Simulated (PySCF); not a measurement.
**Fm⁵⁶⁺: ionisation energy**

Fm⁵⁶⁺ [Kr] 4d8 [4d3/2^4 4d5/2^4, M_J = 4] → Fm⁵⁷⁺ [Kr] 4d7 [4d3/2^4 4d5/2^3, M_J = 9/2], as a difference of total energies. Computed with PySCF 2.14 in an even-tempered Gaussian basis (16 s from 9.2 bohr⁻², ratio 2.8; 14 p from 12 bohr⁻², ratio 2.8; 9 d from 12 bohr⁻², ratio 2.8; 3 f from 50 bohr⁻², ratio 3), with the two-component X2C-1e Hamiltonian. Correlated levels: [Ar] 3d10 frozen; the 88 highest virtual spinors dropped. "Screened" scales the spin-orbit matrix elements by Boettger's factors to mimic the two-electron term; Breit and QED terms are absent.

```
                    method  ionisation energy (eV)
           GHF (spin-free)                  3596.3
          GMP2 (spin-free)                  3596.7
 GHF (screened spin-orbit)                  3560.4
GMP2 (screened spin-orbit)                  3560.7
```

Breit and QED terms and the two-electron picture change are absent.

The spin-free rows relax to the high-spin LS determinant and lack the spin-orbit shift.

The labels give the starting determinants; with spin-orbit coupling the two ends relaxed to ⟨J²⟩ = 20.00, ⟨L²⟩ = 13.67, ⟨S²⟩ = 2.02 and ⟨J²⟩ = 24.75, ⟨L²⟩ = 16.83, ⟨S²⟩ = 2.68.

For comparison: 3561 ± 5 eV (theoretical estimate listed by NIST; NIST Atomic Spectra Database, ionization energies).
